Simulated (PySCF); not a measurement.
Isomers of C3H4O. Isolated molecules, 0 K electronic values unless said otherwise. One relaxed conformer stands for each flexible species; it need not be the lowest. Strings in code marks are SMILES.

The S1–T1 gap (TDA) from two functionals at the same geometries (M06-2X/def2-TZVP), both in PySCF: PBE-D3(BJ)/def2-TZVP and B3LYP-D3(BJ)/def2-TZVP. B3LYP has the VWN-RPA correlation part, as in Gaussian. Excitations are Tamm–Dancoff values on a coarser integration grid. The basis has no diffuse functions, so Rydberg states are missing or too high.

```tsv
species	PBE-D3(BJ)/def2-TZVP (eV)
`C(#C)OC`	0.44
`C=C1CO1`	1.67
`C=C=CO`	0.40
`C1=C(C1)O` (H–O–C–C torsion 180°)	0.80
```

What does B3LYP-D3(BJ)/def2-TZVP give for each?


- `C(#C)OC`: 0.57
- `C=C1CO1`: 2.09
- `C=C=CO`: 0.38
- `C1=C(C1)O` (H–O–C–C torsion 180°): 1.15
Over these rows, drawn at random from the members with no instability flagged (it was tested for open shells, ions and some series alone), PBE minus B3LYP-D3(BJ): mean -0.22 eV, from -0.42 eV to +0.02 eV.
